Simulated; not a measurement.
Reactions of `NC(=O)C[SeH]`.

Gas-phase electronic energies from the program, PBE0-D4/def2-TZVP geometries. CCSD(T)/CBS adds triple-zeta CCSD(T) − MP2 to the extrapolated MP2 energy (def2 sets, frozen cores). This one scheme is used for every species. DFT in def2-TZVPP. B3LYP here is the variant with VWN-RPA as its local correlation; programs differ in this. def2 core potentials past Kr. For In, Se outer-core shells are correlated without core-valence functions, which leaves a few kJ/mol of doubt a bond. Scalar relativity is left out up to krypton. One conformer a species, not always the lowest. Close contacts that the SMILES don't draw, and that count in the energies: In···N 2.55 Å in `C[C](=N)[InH2]`.

| reaction | CCSD/CBS(def2) (kJ/mol) | B3LYP-D4 (kJ/mol) | r2SCAN-D4 (kJ/mol) | HF/CBS(def2) (kJ/mol) | CCSD(T)/CBS(def2) (kJ/mol) |
| --- | --- | --- | --- | --- | --- |
| `NC(=O)C[SeH]` + `C[C](=N)[InH2]` → `N=[C]([SeH])[InH2]` + `CCC(N)=O` | -8 | -13 | -12 | -11 | -8 |
| `NC(=O)C[SeH]` → `NCC(=O)[SeH]` | 62 | 60 | 58 | 67 | 60 |
| `NC(=O)C[SeH]` + `BCN=C` → `BC/N=C/[SeH]` + `CC(N)=O` | -16 | -22 | -25 | -21 | -16 |
| `NC(=O)C[SeH]` → `N=COC[SeH]` | 131 | 134 | 139 | 131 | 130 |
| `NC(=O)C[SeH]` + H₂O → `OC[SeH]` + `NC=O` | 76 | 64 | 67 | 57 | 78 |
| `NC(=O)C[SeH]` + H₂Se → `[SeH][SeH]` + `CC(N)=O` | -45 | -51 | -47 | -60 | -42 |
| `NC(=O)C[SeH]` + `OBF` → `NC(=O)B(O)F` + `C[SeH]` | -6 | -8 | -8 | -11 | -5 |
| `NC(=O)C[SeH]` + HCl → `NC(=O)CCl` + H₂Se | 21 | 17 | 16 | 10 | 22 |
| `NC(=O)C[SeH]` + `CC[SiH2]C` → `CC[SiH2][SeH]` + `CCC(N)=O` | -74 | -67 | -69 | -82 | -71 |
| `NC(=O)C[SeH]` + `[CH3][InH][CH3]` → `[CH3][In]([CH3])[SeH]` + `CC(N)=O` | -182 | -175 | -178 | -192 | -180 |

Largest T1 diagnostic: 0.016, for `NC=O`.

Wall times of runs on species here (2 to 14 atoms): PBE0-D4/def2-TZVPP single point (23 runs), 0.2 to 4.4 s each; r2SCAN-D4/def2-TZVPP single point (23 runs), 0.45 to 7.5 s each; PBE0-D4/def2-TZVP relaxation (23 runs), 0.65 s to 3.4 min each; PBE0-D4/def2-TZVP vibrational analysis (19 runs), 0.8 s to 3.4 min each. They ran on 2 to 4 threads of various AMD EPYC, Arm Neoverse and Intel Xeon processors (where recorded). Some hosts were shared, so the times are rough. The program was a development build.
